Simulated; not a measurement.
All-electron atom: Au2+ in [Xe] 4f14 5d9. Calculated with a radial shooting solver on a logarithmic mesh with Libxc functionals: Dirac Kohn-Sham, PBE, spin-unpolarised, spherical densities, finite nucleus; open shells are shared between the two j in proportion to 2j + 1; Fermi nuclear charge, rms radius 5.4371 fm.

Radial electron density D(r) = 4 pi r^2 rho(r):

r (bohr)   D(r) (e/bohr)
0.0006349          5.338
0.0007391          6.744
0.0008604          8.493
0.001002           10.66
0.001166           13.33
0.001358           16.58
0.00158            20.53
0.00184            25.27
0.002142           30.89
0.002493           37.46
0.002903           45.02
0.003406           54.00
0.003966           63.38
0.004617           73.33
0.005375           83.46
0.006257           93.22
0.007284           101.9
0.00848            108.8
0.009872           113.2
0.01149            114.5
0.01338            113.0
0.01558            109.2
0.01813            104.6
0.02111            101.5
0.02457            102.2
0.02861            108.0
0.0333             118.9
0.03877            132.1
0.04514            143.0
0.05255            146.9
0.06117            141.5
0.07121            129.6
0.08357            118.0
0.09729            115.9
0.1133             124.0
0.1319             134.7
0.1535             135.8
0.1787             120.7
0.208              96.38
0.2422             78.23
0.2819             76.12
0.3282             84.71
0.3821             89.21
0.4448             80.21
0.5178             61.07
0.6029             41.94
0.7018             29.63
0.817              23.94
0.9512             20.94
1.107              17.63
1.289              13.47
1.501              9.268
1.747              5.791
2.05               3.192
2.387              1.628
2.779             0.7320
3.235             0.2816
3.766            0.08913
4.384            0.02214
5.103           0.004118
5.941          0.0005477

D(r) has 4 maxima, at r = 0.0114, 0.0521, 0.144, 0.376 bohr, and minima at 0.0223, 0.0927, 0.267 bohr, inside which lie 2.02, 11.05, 30.08 electrons.

The calculation behind this took 0.19 s of wall time on one thread of Intel Xeon Platinum 8375C. The host was shared, so the time is rough.
